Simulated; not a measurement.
Reaction (redistribution): `C=N[SiH](C)Cl` + `C[SiH2][SiH2]Cl` → `C[SiH2][SiH](C)Cl` + `C=N[SiH2]Cl`

Isolated molecules relaxed with PBE0-D4/def2-TZVP; ΔE leaves out vibrations. CBS: MP2 limit from def2 TZ/QZ plus the TZ coupled-cluster correction, frozen cores. This one scheme is used for every species. One conformer a species, not always the lowest.

```
            species  HF/def2-QZVPP energy (Eh)
    `C=N[SiH](C)Cl`                 -882.28782
  `C[SiH2][SiH2]Cl`                -1079.44912
`C[SiH2][SiH](C)Cl`                -1118.51544
      `C=N[SiH2]Cl`                 -843.21915
```

Q: Work out ΔE.

A: ΔE = (-1118.51544) + (-843.21915) − (-882.28782) − (-1079.44912) = 0.00235 Eh = +6.2 kJ/mol. CCSD(T)/CBS gives +5.5 kJ/mol.

Largest T1 diagnostic among the species: 0.012.

Wall-clock times of runs on species here: PBE0-D4/def2-TZVP vibrational analysis (2 runs), 2 to 7.8 min each. They ran on 2 threads of Arm Neoverse V1 (where recorded). Some shared hosts; development build.
